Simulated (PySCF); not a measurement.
**Ionisation energy of Cm⁸¹⁺ by level of theory**

Cm⁸¹⁺ [Ne] 3s2 3p3 (4S) → Cm⁸²⁺ [Ne] 3s2 3p2 (3P), as a difference of total energies. All numbers are calculated (PySCF 2.14, scalar relativity by spin-free X2C-1e, in an even-tempered Gaussian basis (16 s from 30 bohr⁻², ratio 2.5; 13 p from 39 bohr⁻², ratio 2.5; 4 d from 150 bohr⁻², ratio 2.7; 4 f from 220 bohr⁻², ratio 2.7)). Correlated levels: outer shells: 1s2 frozen; virtual orbitals above 40 to 60 times the deepest correlated orbital energy dropped. The calculations carry no spin-orbit coupling.

| method | ionisation energy (eV) |
| --- | --- |
| UHF | 11679.4 |
| LDA | 11677.4 |
| PBE | 11679.5 |
| PBE0 | 11679.9 |
| r2SCAN | 11681.9 |
| PBEsol | 11678.2 |
| r2SCANh | 11681.8 |
| MP2 (outer shells) | 11680.3 |
| SCS-MP2 (outer shells) | 11680.0 |

Spin-orbit coupling is strong in these open shells (close to jj coupling). The scalar numbers leave it out and a first-order estimate fails, so it can dominate the gap to the real levels.

The ground level that NIST lists for one species does not belong to the high-spin term computed here, so part of any gap is the choice of state.

Breit and QED terms and the two-electron picture change are absent.

For comparison: 11270 ± 160 eV (theoretical estimate listed by NIST; NIST Atomic Spectra Database, ionization energies).
